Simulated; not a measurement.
Reactions of `BC[NH][GeH3]`.

Calculated with an electronic-structure code (gas phase, PBE0-D4/def2-TZVP geometries, no zero-point term in ΔE). CCSD(T)/CBS is the MP2 limit (def2-TZVPP, def2-QZVPP) plus CCSD(T) − MP2 in def2-TZVPP, frozen cores. Double bonds are as drawn, so ΔE can hold a change between cis and trans. For Ge outer-core shells are correlated without core-valence functions, which leaves a few kJ/mol of doubt a bond. Scalar relativity is left out up to krypton. Each species was taken in one conformer, which may not be the lowest.

**Question.** Order these by ΔE at CCSD(T)/CBS, lowest first. (Best estimate.)
A. `BC[NH][GeH3]` + `C/C=C(\F)OC` → `BO/C(F)=C/C` + `CC[NH][GeH3]`
B. `BC[NH][GeH3]` + `NC(=O)S` → `BNC(=O)S` + `C[NH][GeH3]`
C. `BC[NH][GeH3]` + `[F][GeH2][SH]` → `BC[S][GeH2][F]` + `[NH2][GeH3]`
D. `BC[NH][GeH3]` + `CBS` → `BCBS` + `C[NH][GeH3]`

**Answer.** A (-46.4 kcal/mol), B (-32.1 kcal/mol), C (-9.6 kcal/mol), D (-5.5 kcal/mol).

Largest T1 diagnostic: 0.016, for `BNC(=O)S`.

Wall-clock times of runs on species here: CCSD(T)/def2-TZVPP single point (12 runs), 6 s to 5.7 min each. They ran on 2 to 4 threads of various AMD EPYC, Arm Neoverse and Intel Xeon processors (where recorded), plus one NVIDIA H100 GPU for one of the runs. Some shared hosts and GPUs; development build.
